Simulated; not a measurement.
Consider the redistribution: `[F][AlH][O][SiH3]` + `C=[CH][Al]([F])[F]` → `[F][Al]([F])[SiH3]` + `C=C[O][AlH][F]`.

Computed with an electronic-structure code on PBE0-D4/def2-TZVP structures; ΔE is electronic, products minus reactants. CCSD(T)/CBS is the MP2 limit (def2-TZVPP, def2-QZVPP) plus CCSD(T) − MP2 in def2-TZVPP, frozen cores. This one scheme is used for every species. DFT in def2-TZVPP. B3LYP here is the variant with VWN-RPA as its local correlation; programs differ in this. One conformer a species, not always the lowest.

```csv
level,ΔE (kJ/mol),difference from CCSD(T)/CBS
PBE0-D4,151.3,-28.1
B3LYP-D4,167.9,-11.5
PBE-QIDH,171.0,-8.4
PBE,137.9,-41.5
BHLYP,180.2,0.8
LC-ωPBE,161.0,-18.4
CCSD/def2-TZVPP,180.3,0.9
CCSD(T)/def2-TZVPP,177.2,-2.2
HF/CBS(def2),196.1,16.7
MP2/CBS(def2),192.4,13.0
CCSD(T)/CBS,179.4,0
```

Largest T1 diagnostic among the species: 0.014.

From PBE to PBE0 (25 % exact exchange), in def2-TZVPP and without D4, ΔE moves by +12.6 kJ/mol. Leaving LDA and LC-ωPBE aside and taking each functional with its dispersion term where it has one, the values, not all of them listed here, spread over 42.6 kJ/mol, from PBE-D4 to BHLYP-D4. LDA lies −6.8 kJ/mol from PBE without D4. In def2-TZVPP, CCSD(T) changes the Hartree–Fock value by −17.1 kJ/mol (the triples alone add −3.1 kJ/mol) and MP2 changes it by −4.0 kJ/mol.

CCSD(T)/CBS has its own doubt, a few kJ/mol and more with outer-core shells, so smaller differences from it don't rank the levels.

Wall-clock times of runs on species here (7 to 9 atoms): PBE-D4/def2-TZVPP single point (4 runs), 2.1 to 3 s each; BHLYP-D4/def2-TZVPP single point (4 runs), 2.7 to 3.7 s each; MP2/def2-QZVPP single point (3 runs), 14 to 20 s each; PBE0-D4/def2-TZVP vibrational analysis (4 runs), 77 s to 2.2 min each. They ran on 2 threads of AMD EPYC 7R13 or Arm Neoverse V2 (where recorded). Some hosts were shared, so the times are rough. The program was a development build.
